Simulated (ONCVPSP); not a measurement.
## Which change was made? (At, ONCV)

At (Z = 85), optimised norm-conserving Vanderbilt (ONCV), made with ONCVPSP 4.0.1 (PBEsol, scalar-relativistic). Core [Kr] 4d10 4f14, reference 5s2 5p6 5d10 6s2 6p3 (charge +2). Waves: 5s+6s: rc 1.40 bohr, ncon 5, nbas 10, qcut 10.4 1/bohr, 2 projectors; 5p+6p: rc 1.55 bohr, ncon 4, nbas 8, qcut 9.6 1/bohr, 2 projectors; 5d: rc 1.40 bohr, ncon 4, nbas 9, qcut 8.9 1/bohr, 3 projectors, debl 2.7 Ha. Local part: polynomial inside 0.95 bohr (lpopt 5, dvloc0 6 Ha). Core correction: Teter function, fcfact 3.75, rcfact 1.6.

Cutoffs, loose and tight: the cutoffs (Ha) at which the residual kinetic energy of the hardest occupied pseudo-wave falls to 1 and 0.1 mHa per electron. They do not see the model core or the augmentation charge, which bear on the density cutoff. Test errors are all-electron minus pseudo excitation energies from the reference, over the configurations 5s2 5p6 5d10 6s2 6p5; 5s2 5p6 5d10 6s2 6p4; 5s2 5p6 5d10 6s2 6p2; 5s2 5p6 5d9 6s2 6p6; variants that change the core or the reference have their own tests.

The base gives: outcome: generated; cutoff, loose: 40 Ha; cutoff, tight: 47 Ha; bound ghosts: none; GHOST(+) flags above zero: s; largest test error (meV): -23.

After one change the result is: outcome: generated; cutoff, loose: 32 Ha; cutoff, tight: 100 Ha; bound ghosts: none; GHOST(+) flags above zero: s; largest test error (meV): -17. Which change was it?
A. core correction none
B. reference 5s2 5p6 5d10 6s1 6p6
C. s: qcut 8.6; p: qcut 7.9; d: qcut 7.4
D. d: rc 1.02

C. The others give: core correction none → outcome: generated; cutoff, loose: 40 Ha; cutoff, tight: 47 Ha; bound ghosts: none; GHOST(+) flags above zero: s; largest test error (meV): -14 | reference 5s2 5p6 5d10 6s1 6p6 → outcome: generated; cutoff, loose: 41 Ha; cutoff, tight: 47 Ha; bound ghosts: none; GHOST(+) flags above zero: s; largest test error (meV): -29 | d: rc 1.02 → outcome: generated; cutoff, loose: 40 Ha; cutoff, tight: 169 Ha; bound ghosts: d; GHOST(+) flags above zero: s, d; largest test error (meV): -20.

Run times: 5 timed runs behind this took 5.8 to 6.6 s of wall time each (median 6.3 s), on one thread (processor not recorded).
